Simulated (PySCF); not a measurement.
Members of one series of related molecules.

All values: PBE0/pcSseg-1 (PySCF) at GFN2-xTB geometries, gas phase, one conformer each.

(1) Rank by LUMO energy, highest first.
A. `CC[C@](F)([SiH2]F)C(=O)OC`
B. `CCC[C@@](F)(CC)[SiH2]F`
C. `CC[C@@](F)(C#N)[SiH2]F`
D. `CC[C@@](F)([SiH2]F)C(Cl)(Cl)Cl`
E. `F[SiH2][C@@](F)(CCl)CC`

(2) Rank by the lowest Hirshfeld charge on any atom, lowest value first.
A. `CC[C@@](F)([SiH2]F)C(Cl)(Cl)Cl`
B. `CC[C@](F)([SiH2]F)C(=O)OC`
C. `CC[C@](F)(CCl)[SiH2]F`

(3) Rank by the highest Hirshfeld charge on any atom, lowest value first.
A. `CC[C@@](F)(C#N)[SiH2]F`
B. `CC[C@@](F)([SiH2]F)C(Cl)(Cl)Cl`
C. `CC[C@](F)(C[SiH3])[SiH2]F`
D. `CC[C@@H](F)[SiH2]F`

## Answers

(1) B (0.10 eV), E (-0.02 eV), A (-0.38 eV), C (-0.57 eV), D (-0.89 eV).

(2) B (-0.255 e), C (-0.204 e), A (-0.192 e).

(3) B (+0.392 e), C (+0.417 e), D (+0.433 e), A (+0.445 e).

All values together:

```tsv
SMILES	change	formula	μ (D)	HOMO (eV)	LUMO (eV)	lowest IAO charge (e)	highest IAO charge (e)	lowest Hirshfeld charge (e)	highest Hirshfeld charge (e)
CC[C@@H](F)[SiH2]F	parent	C3H8F2Si	0.44	-8.39	0.02	-0.544 (F)	+1.088 (Si)	-0.208 (F)	+0.433 (Si)
CC[C@](F)(CCl)[SiH2]F	H on C replaced by CH2Cl	C4H9ClF2Si	2.30	-8.48	-0.02	-0.543 (F)	+1.069 (Si)	-0.204 (F)	+0.401 (Si)
CC[C@@](F)([SiH2]F)C(Cl)(Cl)Cl	H on C replaced by CCl3	C4H7Cl3F2Si	1.10	-8.91	-0.89	-0.538 (F)	+1.055 (Si)	-0.192 (F)	+0.392 (Si)
CC[C@@](F)(C#N)[SiH2]F	H on C replaced by CN	C4H7F2NSi	2.41	-8.98	-0.57	-0.534 (F)	+1.100 (Si)	-0.201 (N)	+0.445 (Si)
CCC[C@@](F)(CC)[SiH2]F	H on C replaced by nPr	C6H14F2Si	0.94	-8.20	0.10	-0.544 (F)	+1.052 (Si)	-0.201 (F)	+0.417 (Si)
CC[C@](F)(C[SiH3])[SiH2]F	H on C replaced by CH2SiH3	C4H12F2Si2	1.41	-8.26	-0.01	-0.547 (C)	+1.057 (Si)	-0.200 (F)	+0.417 (Si)
CC[C@](F)([SiH2]F)C(=O)OC	H on C replaced by COOCH3	C5H10F2O2Si	2.01	-8.17	-0.38	-0.537 (F)	+1.098 (Si)	-0.255 (O)	+0.427 (Si)
```

Conformers: `[CH3:1][CH2:2][C@@H:3]([F:4])[SiH2:5][F:6]` with C1–C2–C3–F4 65°, C2–C3–Si5–F6 61°; `[CH3:1][CH2:2][C@:3]([F:4])([CH2:5][Cl:6])[SiH2:7][F:8]` with C1–C2–C3–F4 63°, C2–C3–C5–Cl6 -165°, C2–C3–Si7–F8 74°; `[CH3:1][CH2:2][C@@:3]([F:4])([SiH2:5][F:6])[C:7]([Cl:8])([Cl:9])[Cl:10]` with C1–C2–C3–F4 -59°, C2–C3–Si5–F6 27°; `[CH3:1][CH2:2][C@@:3]([F:4])([C:5]#[N:6])[SiH2:7][F:8]` with C1–C2–C3–F4 180°, C2–C3–Si7–F8 33°; `[CH3:1][CH2:2][CH2:3][C@@:4]([F:5])([CH2:6][CH3:7])[SiH2:8][F:9]` with C1–C2–C3–C4 -178°, C2–C3–C4–F5 56°, C3–C4–C6–C7 67°, C3–C4–Si8–F9 -36°; `[CH3:1][CH2:2][C@:3]([F:4])([CH2:5][SiH3:6])[SiH2:7][F:8]` with C1–C2–C3–F4 -178°, C2–C3–C5–Si6 159°, C2–C3–Si7–F8 92°; `[CH3:1][CH2:2][C@:3]([F:4])([SiH2:5][F:6])[C:7](=[O:8])[O:9][CH3:10]` with C1–C2–C3–F4 -62°, C2–C3–Si5–F6 44°, C2–C3–C7–O8 65°, C3–C7–O9–C10 -178°.

Q: Give the shifts from the parent, `CC[C@@H](F)[SiH2]F`.

A: 
```tsv
SMILES	change in μ (D)	change in HOMO (eV)	change in LUMO (eV)
CC[C@](F)(CCl)[SiH2]F	+1.86	-0.09	-0.04
CC[C@@](F)([SiH2]F)C(Cl)(Cl)Cl	+0.66	-0.52	-0.91
CC[C@@](F)(C#N)[SiH2]F	+1.97	-0.59	-0.59
CCC[C@@](F)(CC)[SiH2]F	+0.50	+0.19	+0.08
CC[C@](F)(C[SiH3])[SiH2]F	+0.97	+0.13	-0.03
CC[C@](F)([SiH2]F)C(=O)OC	+1.57	+0.22	-0.40
```

Cost: 7 timed runs behind this (PBE0/pcSseg-1 NMR shielding; inputs of 14 to 23 atoms) took 20 to 51 s of wall time each (median 45 s), on one thread of Arm Neoverse V1. The hosts were shared with other jobs, which can slow a run.
